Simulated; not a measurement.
The numbers below are computed, except where a source is named.
Bi33+, 50 electrons, occupied as [Kr] 4d10 4f4. Code: a radial shooting solver on a logarithmic mesh with Libxc functionals. Model: scalar-relativistic Kohn-Sham, PBE, spin-polarised, spherical densities, finite nucleus; open shells are filled with parallel spins first (spin-orbit coupling, left out, can overturn this in heavy ions); Fermi nuclear charge, rms radius 5.5211 fm.

Unscreened Slater integrals over Kohn-Sham orbitals (cm^-1). They are taken over the spin-up orbitals. Empty in this configuration: 5s.

\begin{tabular}{lr}
integral & value \\ \hline
F0(4f,4f) & 543740 \\
F2(4f,4f) & 288440 \\
F4(4f,4f) & 188340 \\
F6(4f,4f) & 137830 \\
F0(4f,4d) & 523260 \\
F2(4f,4d) & 262090 \\
F4(4f,4d) & 170580 \\
G1(4f,4d) & 275900 \\
G3(4f,4d) & 188280 \\
G5(4f,4d) & 137730 \\
F0(4f,4p) & 526950 \\
F2(4f,4p) & 267680 \\
G2(4f,4p) & 217670 \\
G4(4f,4p) & 158400 \\
F0(4f,4s) & 541130 \\
G3(4f,4s) & 194420 \\
F0(4f,5s) & 357100 \\
G3(4f,5s) & 38742 \\
F0(4d,4d) & 512990 \\
F2(4d,4d) & 262120 \\
F4(4d,4d) & 178010 \\
F0(4d,4p) & 515800 \\
F2(4d,4p) & 265230 \\
G1(4d,4p) & 331960 \\
G3(4d,4p) & 211720 \\
F0(4d,4s) & 527860 \\
G2(4d,4s) & 264220 \\
F0(4d,5s) & 353780 \\
G2(4d,5s) & 41085 \\
F0(4p,4p) & 519870 \\
F2(4p,4p) & 271620 \\
F0(4p,4s) & 531940 \\
G1(4p,4s) & 359100 \\
F0(4p,5s) & 354820 \\
G1(4p,5s) & 35567 \\
F0(4s,4s) & 545360 \\
F0(4s,5s) & 358290 \\
G0(4s,5s) & 25866 \\
F0(5s,5s) & 297620 \\
\end{tabular}

Derived for the open shells (J is the average intra-shell exchange parameter used in DFT+U). 4f: F4/F2 = 0.653, F6/F2 = 0.478, J = (286 F2 + 195 F4 + 250 F6)/6435 = 23880 cm^-1.

The run behind this took 0.2 s of wall time on one thread (processor not recorded).
